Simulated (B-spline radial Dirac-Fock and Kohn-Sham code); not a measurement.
Energy-loss ionisation edge M1 (3s) of Rn

System: atomic radon, configuration [Xe] 4f14 5d10 6s2 6p6. These are calculated numbers from an atomic code on a B-spline grid; the model is the first Born approximation with generalised oscillator strengths from a Dirac-Hartree-Slater potential (longitudinal and transverse terms; continuum final states only, so no white lines or fine structure). The edge is taken at 4482.0 eV (tabulated value).

Partial cross sections σ(β, Δ) in barn, integrated over a window Δ above the edge and up to the collection semi-angle β, for parallel illumination:

| E₀ (kV) | β (mrad) | Δ = 25 eV | Δ = 50 eV | Δ = 100 eV | Δ = 200 eV | Δ = 300 eV |
| --- | --- | --- | --- | --- | --- | --- |
| 60 | 50 | 1.03 | 2.07 | 4.08 | 7.87 | 11.4 |
| 80 | 100 | 2.44 | 4.86 | 9.53 | 18.4 | 26.6 |
| 100 | 10 | 0.104 | 0.211 | 0.415 | 0.797 | 1.15 |
| 100 | 50 | 1.22 | 2.46 | 4.85 | 9.39 | 13.6 |
| 100 | 100 | 2.43 | 4.84 | 9.49 | 18.3 | 26.6 |
| 120 | 5 | ? | ? | ? | ? | ? |
| 120 | 50 | 1.27 | 2.56 | 5.04 | 9.76 | 14.2 |
| 120 | 100 | 2.42 | 4.81 | 9.42 | 18.2 | 26.4 |
| 200 | 5 | 0.0593 | 0.120 | 0.236 | 0.454 | 0.653 |
| 200 | 20 | 0.564 | 1.14 | 2.25 | 4.36 | 6.32 |
| 200 | 50 | 1.38 | 2.76 | 5.44 | 10.5 | 15.3 |
| 200 | 100 | 2.37 | 4.71 | 9.18 | 17.7 | 25.7 |
| 300 | 10 | 0.314 | 0.637 | 1.26 | 2.43 | 3.51 |
| 300 | 20 | 0.697 | 1.41 | 2.79 | 5.41 | 7.86 |

Problem. Give the row for 120 kV and 5 mrad.

Solution. 0.0333 b for 25 eV, 0.0673 b for 50 eV, 0.132 b for 100 eV, 0.254 b for 200 eV, 0.365 b for 300 eV.
